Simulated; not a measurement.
`BN=CO` and `BN=CSC` differ in one atom or group.

PBE0-D4/def2-TZVP geometries, multiplicity 1. Each molecule was computed in one conformer, which needn't be the lowest.

| property | `BN=CO` |
| --- | --- |
| HOMO–LUMO gap (PBE0/def2-TZVPP) / eV | 7.66 |
| size of the dipole moment (ωB97M-V/def2-TZVPP) / D | 1.34 |
| LUMO energy (PBE/def2-TZVPP) / eV | -1.12 |
| size of the dipole moment (PBE/def2-TZVPP) / D | 1.41 |
| LUMO energy (B3LYP/def2-TZVPP) / eV | -0.41 |
| HOMO energy (PBE/def2-TZVPP) / eV | -6.54 |

Q: Give the same properties after the change, and the shifts. (An estimate is asked.)

A: The calculation gave: 
```tsv
property	`BN=CSC`	shift
HOMO–LUMO gap (PBE0/def2-TZVPP) / eV	6.36	-1.30
size of the dipole moment (ωB97M-V/def2-TZVPP) / D	1.62	0.28
LUMO energy (PBE/def2-TZVPP) / eV	-1.57	-0.45
size of the dipole moment (PBE/def2-TZVPP) / D	1.72	0.31
LUMO energy (B3LYP/def2-TZVPP) / eV	-0.81	-0.40
HOMO energy (PBE/def2-TZVPP) / eV	-5.85	0.69
```

With PBE0 the HOMO rises by 0.86 eV and the LUMO falls by 0.44 eV, so the gap narrows by about 1.30 eV. PBE moves the HOMO by 0.69 eV and ωB97M-V by 0.99 eV. Dipoles are sizes alone; their direction can turn.

B3LYP here is the variant with VWN-RPA as its local correlation; programs differ in this.

Positive LUMOs are unbound, so they and the gaps depend on the basis.

Wall times of runs on species here (8 to 11 atoms): PBE0-D4/def2-TZVPP single point (2 runs), 2.8 to 3.5 s each on 2 to 4 threads; B97M-V/def2-TZVPP single point, 11 s on 2 threads; PBE0-D4/def2-TZVP relaxation (2 runs), 27 to 36 s each on 2 to 4 threads; PBE0-D4/def2-TZVP vibrational analysis, 2 min on 2 threads. They ran on Arm Neoverse N1 or Arm Neoverse V1. The hosts were shared with other jobs. The program was a development build.
